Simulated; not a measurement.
Species: Mg IV. Configuration: [He] 2s2 2p5.

Calculated with a radial shooting solver on a logarithmic mesh with Libxc functionals: non-relativistic Kohn-Sham, Wu-Cohen GGA, spin-polarised, spherical densities, point nucleus; open shells are filled with parallel spins first.

Energy parts (hartree):
| part | energy |
|---|---|
| total | -195.96777 |
| kinetic | 195.67450 |
| electron-nucleus | -453.53728 |
| Hartree | 76.69995 |
| exchange-correlation | -14.80493 |

Orbitals (lengths in bohr, moments of r in powers of bohr; r(90%) holds 90 % of the orbital's charge):
| orbital | occ. | eigenvalue (hartree) | r(90%) | <r^4> |
|---|---|---|---|---|
| 1s up | 1 | -48.29170 | 0.234 | 0.001387 |
| 1s down | 1 | -48.24128 | 0.234 | 0.001381 |
| 2s up | 1 | -4.76548 | 1.06 | 0.5332 |
| 2s down | 1 | -4.66980 | 1.07 | 0.5491 |
| 2p up | 3 | -3.58387 | 1.07 | 0.5765 |
| 2p down | 2 | -3.48104 | 1.08 | 0.6072 |

The highest occupied level is 2p down at -94.724 eV. Spin moment in Bohr magnetons: 1. The density falls to 0.001 e/bohr^3 at r = 2.04 bohr. The spin density at the nucleus is -0.1216 e/bohr^3 (1s -0.6440, 2s 0.5225), a Fermi contact field of -6.37 T.

Time and hardware: the run behind this took 0.07 s of wall time on one thread (processor not recorded).
